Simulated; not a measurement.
Values are calculated unless marked as measured or tabulated.
Ionisation ladder of berkelium, from Bk XLV to Bk LXVI. Each ion is in the ground configuration listed by NIST, and IE = E(next ion) - E(this ion). Level of theory: non-relativistic Kohn-Sham, LDA (Slater exchange, Perdew-Wang correlation), spin-unpolarised, spherical densities, point nucleus; relativity is left out, which matters for an element this heavy (a radial shooting solver on a logarithmic mesh with Libxc functionals).

\begin{tabular}{lrrrrrrrrr}
species & configuration & E (hartree) & IE, Delta-SCF (eV) & -e(HOMO) (eV) & HOMO & <r> HOMO (bohr) & IE, NIST (eV) & kind & error (eV) \\ \hline
Bk XLV & [Kr] 4d10 4f7 & -27935.7221 & 2218.7 & 2179.7 & 4f & 0.286 & 2140 & theory & +78.7 \\
Bk XLVI & [Kr] 4d10 4f6 & -27854.1857 & 2297.5 & 2257.9 & 4f & 0.283 & 2240 & theory & +57.5 \\
Bk XLVII & [Kr] 4d10 4f5 & -27769.7543 & 2377.3 & 2337.2 & 4f & 0.281 & 2320 & theory & +57.3 \\
Bk XLVIII & [Kr] 4d10 4f4 & -27682.3913 & 2458.0 & 2417.5 & 4f & 0.279 & 2410 & theory & +48.0 \\
Bk XLIX & [Kr] 4d10 4f3 & -27592.0606 & 2539.8 & 2498.7 & 4f & 0.276 & 2490 & theory & +49.8 \\
Bk L & [Kr] 4d10 4f2 & -27498.7263 & 2622.5 & 2580.9 & 4f & 0.274 & 2580 & theory & +42.5 \\
Bk LI & [Kr] 4d10 4f1 & -27402.3530 & 2706.1 & 2664.1 & 4f & 0.272 & 2670 & theory & +36.1 \\
Bk LII & [Kr] 4d10 & -27302.9052 & 3094.1 & 3055.8 & 4d & 0.299 & 3080 & theory & +14.1 \\
Bk LIII & [Kr] 4d9 & -27189.1988 & 3171.0 & 3132.5 & 4d & 0.297 & 3154 & theory & +17.0 \\
Bk LIV & [Kr] 4d8 & -27072.6655 & 3248.5 & 3209.7 & 4d & 0.296 & 3232 & theory & +16.5 \\
Bk LV & [Kr] 4d7 & -26953.2848 & 3326.5 & 3287.4 & 4d & 0.294 & 3315 & theory & +11.5 \\
Bk LVI & [Kr] 4d6 & -26831.0367 & 3405.1 & 3365.7 & 4d & 0.293 & 3393 & theory & +12.1 \\
Bk LVII & [Kr] 4d5 & -26705.9010 & 3484.2 & 3444.6 & 4d & 0.291 & 3469 & theory & +15.2 \\
Bk LVIII & [Kr] 4d4 & -26577.8582 & 3563.9 & 3524.0 & 4d & 0.290 & 3630 & theory & -66.1 \\
Bk LIX & [Kr] 4d3 & -26446.8889 & 3644.0 & 3603.8 & 4d & 0.288 & 3709 & theory & -65.0 \\
Bk LX & [Kr] 4d2 & -26312.9741 & 3724.7 & 3684.3 & 4d & 0.287 & 3797 & theory & -72.3 \\
Bk LXI & [Kr] 4d1 & -26176.0953 & 3805.8 & 3765.2 & 4d & 0.285 & 3877 & theory & -71.2 \\
Bk LXII & [Kr] & -26036.2347 & 4110.3 & 4071.5 & 4p & 0.298 & 4202 & theory & -91.7 \\
Bk LXIII & [Ar] 3d10 4s2 4p5 & -25885.1833 & 4188.2 & 4149.2 & 4p & 0.297 & 4281 & theory & -92.8 \\
Bk LXIV & [Ar] 3d10 4s2 4p4 & -25731.2707 & 4266.2 & 4227.2 & 4p & 0.296 & 4365 & theory & -98.8 \\
Bk LXV & [Ar] 3d10 4s2 4p3 & -25574.4891 & 4344.5 & 4305.3 & 4p & 0.295 & 4445 & theory & -100.5 \\
Bk LXVI & [Ar] 3d10 4s2 4p2 & -25414.8333 & 4422.7 & 4383.6 & 4p & 0.294 & 4940 & theory & -517.3 \\
\end{tabular}

Reference values: NIST Atomic Spectra Database (exp. = measured, semi-emp. = semi-empirical, theory = theoretical value adopted there). The ionisation energy per charge of the ion left behind rises most, in proportion, at Bk LII ([Kr] 4d10), from 53.061 to 59.502 eV. Relativity is left out here, which matters for elements this heavy. Spin polarisation and multiplet splitting are left out, so open shells lie too high by an amount that depends on their filling.

Beside tabulated values, note that spin-unpolarised runs miss the spin-polarisation part of the exchange energy of open shells.

Cost: 23 timed runs behind this needed 0.07 to 0.1 s of wall time each (median 0.08 s), on one thread (processor not recorded).
